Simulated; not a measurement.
The numbers below are computed, except where a source is named.
Task: The mean radii <r> (bohr) of the occupied orbitals of an atom or ion are listed with their occupations. Level of theory: Dirac Kohn-Sham, PBE, spin-unpolarised, spherical densities, point nucleus (a radial shooting solver on a logarithmic mesh with Libxc functionals).

orbital  occ.      <r>
1s1/2       2  0.01196
2s1/2       2  0.04915
2p1/2       2  0.03930
2p3/2       4  0.05055
3s1/2       2   0.1250
3p1/2       2   0.1164
3p3/2       4   0.1344
3d3/2     2.4   0.1145
3d5/2     3.6   0.1197

Name the element and its charge. Open shells, if any, are shared by 2j + 1.

Result: Z = 100, fermium, charge +76: Fm76+ in [Ar] 3d6. The 1s radius gives Z: for a bare nucleus <r> = (2 gamma + 1)/(2Z) with gamma = sqrt(1 - (Z/c)^2), 0.01184 bohr for Z = 100, and screening makes it slightly larger (0.01196 here). The occupations add up to 24, and the charge is Z minus that.

Time and hardware: the calculation behind this needed 0.08 s of wall time on one thread (processor not recorded).
